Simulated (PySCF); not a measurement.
Intended: H$_{3}$NSe$_{2}$ (SMILES N[Se][SeH]), singlet, at a GFN2-xTB geometry, CASSCF(4,3)/6-31G in PySCF.

PySCF was given this input:
```python
from pyscf import gto, scf, mcscf
import numpy

mol = gto.M(
    atom='''
Se    0.44777387    0.67555759    0.61423992
N     2.11799231    0.32882371   -0.05355650
H     2.22080366    0.57567365   -1.03172447
H     2.42204319   -0.62756101    0.09250373
Se   -0.99193772   -0.68766937   -0.58469030
H    -0.96722179   -1.83807801    0.30942890
''',
    basis='6-31g',
    verbose=3,
)

mf = scf.RHF(mol)
mf.kernel()
mc = mcscf.CASSCF(mf, 3, 4)
mc.fix_spin_(ss=0.0)
mc.max_cycle_macro = 1
mc.kernel()
occ = numpy.linalg.eigvalsh(mc.fcisolver.make_rdm1(mc.ci, mc.ncas, mc.nelecas))[::-1]
ss = mc.fcisolver.spin_square(mc.ci, mc.ncas, mc.nelecas)[0]
print('natural occupations', occ.round(4), ' <S^2>', round(ss, 4))
```

It wrote (shortened):

```
converged SCF energy = -4855.09583923587
CASSCF energy = -4855.09859290666
CASCI E = -4855.09859290666  E(CI) = -3.15956535139321  S^2 = 0.0000000
natural occupations [1.9987 1.9893 0.012 ]  <S^2> 0.0
```

Why isn't this the intended calculation, and what should change?

max_cycle_macro is too small. The CASSCF stops unconverged after one macro cycle, at -4855.09859 Eh. The lines shown don't flag this ("converged" refers to the RHF step), so check `mc.converged`. Mend: leave the default.
```diff
 mc.fix_spin_(ss=0.0)
-mc.max_cycle_macro = 1
 mc.kernel()
```
The mended run converges to -4855.11379 Eh.
